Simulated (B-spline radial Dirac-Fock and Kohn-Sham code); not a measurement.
**Ac⁷⁺: scattering cross sections and density moments**

System: actinium as Ac⁷⁺ in the configuration 1s2 2s2 2p6 3s2 3p6 3d10 4s2 4p6 4d10 4f14 5s2 5p6 5d10 6s2 6p2.

Method: Dirac-Fock densities. Computed with a radial atomic solver.

| Quantity | Value |
| --- | --- |
| Sum of ⟨r⟩ | 37.33 bohr |
| Sum of ⟨r²⟩ | 33.22 bohr² |
| Sum of ⟨1/r⟩ | 738.47 per bohr |
| Langevin diamagnetic susceptibility | -26.3 × 10⁻⁶ cm³/mol |
| Lamb shielding (α²/3)Σ⟨1/r⟩ | 13110 ppm |

Coherent scattering is the Thomson cross section weighted by f₀², without anomalous dispersion; incoherent scattering is Klein-Nishina weighted by S. The Lamb formula is the non-relativistic shielding expression. Electron correlation is left out.

```
hν (keV)  coherent (b)  incoherent (b)  incoherent per electron (b)
  8.0478          2383           10.54                        0.129
      10          2005           12.88                        0.157
 17.4793          1147           19.64                        0.240
      20         975.5           21.27                        0.259
      50         277.8           30.97                        0.378
     200         27.06           30.43                        0.371
     500         5.002           23.01                        0.281
    1000         1.318           17.11                        0.209
```

Incoherent scattering overtakes coherent scattering between 50 and 200 keV.
